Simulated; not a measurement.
Results of a calculation; reference values are marked as such.
Species: neutral copernicium. Configuration: [Rn] 5f14 6d10 7s2 (a chosen configuration; the ground configuration is not known). Code: a radial shooting solver on a logarithmic mesh with Libxc functionals. Model: non-relativistic Kohn-Sham, LDA (Slater exchange, Perdew-Wang correlation), spin-polarised, spherical densities, point nucleus; relativity is left out, which matters for an element this heavy.

X-ray form factor f0, the Fourier transform of the density (f0(0) = 112):

sin(theta)/lambda (1/angstrom),f0 (electrons)
0.05,110.434
0.1,106.429
0.15,101.229
0.2,95.673
0.25,90.174
0.3,84.941
0.4,75.645
0.5,67.940
0.6,61.495
0.8,51.109
1,43.187
1.25,36.138
1.5,31.159
2,23.413

Time and hardware: the calculation behind this took 0.23 s of wall time on one thread (processor not recorded).
